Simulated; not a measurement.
Results of a calculation; reference values are marked as such.
Pa V, 87 electrons, occupied as [Rn] 5f1. Level of theory: Dirac Kohn-Sham, LDA (Slater exchange, Perdew-Wang correlation), spin-unpolarised, spherical densities, point nucleus; open shells fill j = l - 1/2 first (a radial shooting solver on a logarithmic mesh with Libxc functionals).

Spin-orbit splittings of the eigenvalues, e(l+1/2) - e(l-1/2), with zeta = 2 splitting/(2l+1) and mean radii in bohr:

| shell | occ. | splitting (eV) | zeta (eV) | <r> j=l-1/2 | <r> j=l+1/2 |
|---|---|---|---|---|---|
| 2p | 6 | ? | ? | 0.04661 | 0.05671 |
| 3p | 6 | 832.4 | 554.9 | 0.1407 | 0.1589 |
| 3d | 10 | 169.9 | 67.96 | 0.1370 | 0.1424 |
| 4p | 6 | 216.1 | 144.0 | 0.3243 | 0.3608 |
| 4d | 10 | 39.84 | 15.94 | 0.3580 | 0.3690 |
| 4f | 14 | 10.27 | 2.936 | 0.3597 | 0.3651 |
| 5p | 6 | 50.74 | 33.83 | 0.7104 | 0.7898 |
| 5d | 10 | 7.514 | 3.006 | 0.8879 | 0.9160 |
| 5f | 1 | 0.8539 | 0.2440 | 1.377 | 1.403 |
| 6p | 6 | 9.244 | 6.162 | 1.631 | 1.823 |

Estimate the 2p splitting.

Answer. 3624 eV (zeta = 2416 eV).

The run behind this took 0.27 s on one thread (processor not recorded).
